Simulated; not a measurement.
The structure below was handed to an optimiser as a first guess. AsH3, start shape: trigonal planar.

```xyz
4

As     0.0000     0.0000     0.0000
H      1.4631     0.0000     0.0000
H     -0.7316     1.2671     0.0000
H     -0.7316    -1.2671     0.0000
```
Charge 0, spin multiplicity 1.

### Question
Does this structure survive relaxation with B3LYP (VWN5)-D3(BJ)/def2-TZVP, restricted, and what comes out?

### Answer
After 3 energy evaluations the energy has fallen by 0.03 kcal/mol and the intended bonds are there, in a shape that is trigonal planar. The end point (D3h): first-order saddle, 1126i cm⁻¹. The lowest imaginary mode moves mainly H2, H3, H4. The symmetry of the start probably held the run here.
Followed downhill from there, the structure relaxes by a further 40.9 kcal/mol and now the bonds are those of the previous point, in a shape that is pyramidal, angles summing to 276° (now against before: As–H 1.53 against 1.47 Å; sorted bond angles differing by up to 28°). The end point (C3v): minimum.

Final distances As1–H2 1.526 Å, As1–H3 1.526 Å, As1–H4 1.526 Å; angles at As1 92, 92, 92°.

Bonds are judged by distance (1.2 times the sum of covalent radii, 1.32 for bridging hydrogen, 1.5 where pieces are held stiffly; atoms across a flat four-ring of two O, N, S or halogen bridges, and doubly bridged s-block atoms, are not joined).
